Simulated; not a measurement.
Pd, configuration [Ar] 3d10 4s2 4p5.75 4d10 5s0.25 (fractional occupations, a model configuration). All-electron calculation, non-relativistic Kohn-Sham, PBE, spin-polarised, spherical densities, point nucleus; open shells are filled with parallel spins first (spin-orbit coupling, left out, can overturn this in heavy ions); relativity is left out, which matters for an element this heavy. Program: a radial shooting solver on a logarithmic mesh with Libxc functionals.

Unscreened Slater integrals over Kohn-Sham orbitals (cm^-1). They are taken over the spin-up orbitals.

\begin{tabular}{lr}
integral & value \\ \hline
F0(5s,5s) & 55268 \\
F0(5s,4d) & 69772 \\
G2(5s,4d) & 10858 \\
F0(5s,4p) & 72277 \\
G1(5s,4p) & 3100.5 \\
F0(5s,4s) & 72618 \\
G0(5s,4s) & 2049.4 \\
F0(4d,4d) & 132100 \\
F2(4d,4d) & 63349 \\
F4(4d,4d) & 40695 \\
F0(4d,4p) & 153820 \\
F2(4d,4p) & 73349 \\
G1(4d,4p) & 91567 \\
G3(4d,4p) & 55501 \\
F0(4d,4s) & 157870 \\
G2(4d,4s) & 67203 \\
F0(4p,4p) & 187290 \\
F2(4p,4p) & 98020 \\
F0(4p,4s) & 194280 \\
G1(4p,4s) & 132320 \\
F0(4s,4s) & 202150 \\
\end{tabular}

Derived for the open shells (J is the average intra-shell exchange parameter used in DFT+U). 4p: J = F2/5 = 19600 cm^-1.

Run time: the calculation behind this took 0.21 s on one thread (processor not recorded).
